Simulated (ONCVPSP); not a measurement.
# francium (Fr), ONCV: configuration errors across variants

```json
{
 "Element": "Fr (Z = 87)",
 "Generator": "ONCVPSP 4.0.1",
 "Type": "optimised norm-conserving Vanderbilt (ONCV)",
 "Functional": "PBE",
 "Relativity": "scalar-relativistic",
 "Frozen core": "[Xe] 4f14 5d10",
 "Valence charge": "9",
 "Reference configuration": "6s2 6p6 7s0.5 (charge +0.5)",
 "Partial waves": "6s+7s: rc 2.70 bohr, ncon 4, nbas 8, qcut 5.8 1/bohr, 2 projectors; 6p: rc 2.95 bohr, ncon 4, nbas 8, qcut 4.4 1/bohr, 1 projector; d scattering state at 0.06 Ha: rc 2.35 bohr, ncon 4, nbas 8, qcut 4.5 1/bohr, 1 projector",
 "Local potential": "polynomial inside 2.25 bohr (lpopt 5, dvloc0 2 Ha)",
 "Core correction": "polynomial model core, fcfact 0.35"
}
```

All-electron excitation energies from the reference (eV): (1) 6s2 6p6 7s1 -1.534; (2) 6s2 6p6 7s0 2.501; (3) 6s2 6p6 7s0 7p1 0.073; (4) 6s2 6p6 6d1 7s0 0.392.

A true bound ghost makes a file unfit for plane-wave use even where its test errors are small: the radial tests pick states by their node count and pass the ghost by.

Errors AE − PS in meV (a dash: test not solved or not reliable):

| change | (1) | (2) | (3) | (4) | bound ghosts | GHOST(+) flags above zero |
| --- | --- | --- | --- | --- | --- | --- |
| base | +0.1 | -0.2 | -2.4 | -0.3 | none | s |
| local potential polynomial inside 2.25 bohr (lpopt 5, dvloc0 -2.5 Ha) | +0.1 | -0.1 | +57 | +1.1 | none | s |
| local potential polynomial inside 2.25 bohr (lpopt 5, dvloc0 -1 Ha) | +0.1 | -0.2 | +18 | +0.5 | none | s |
| local potential polynomial inside 2.25 bohr (lpopt 5, dvloc0 0.5 Ha) | +0.1 | -0.2 | +10 | +0.1 | none | s |
| local potential polynomial inside 2.25 bohr (lpopt 5, dvloc0 4.5 Ha) | +0.1 | -0.2 | +5.5 | -6.0 | s, d | none |
| local potential polynomial inside 2.25 bohr (lpopt 5, dvloc0 5.5 Ha) | +0.1 | -0.2 | +4.2 | +1.0 | none | s |
| local potential polynomial inside 2.25 bohr (lpopt 5, dvloc0 6.5 Ha) | +0.1 | -0.2 | +3.2 | +0.3 | none | s |
| local potential polynomial inside 2.25 bohr (lpopt 5, dvloc0 8 Ha) | +0.1 | -0.2 | +2.1 | -0.1 | none | s |
| local potential polynomial inside 2.25 bohr (lpopt 5, dvloc0 9 Ha) | +0.1 | -0.2 | +1.4 | -0.2 | none | s |

Question: Give the same row for: local potential polynomial inside 2.25 bohr (lpopt 5, dvloc0 3 Ha).

Answer: +0.1, -0.2, +9.3, -0.6; bound ghosts: none; GHOST(+) flags above zero: s.

Time and hardware: 10 timed runs behind this took 6.5 to 6.8 s of wall time each (median 6.5 s), on one thread (processor not recorded).
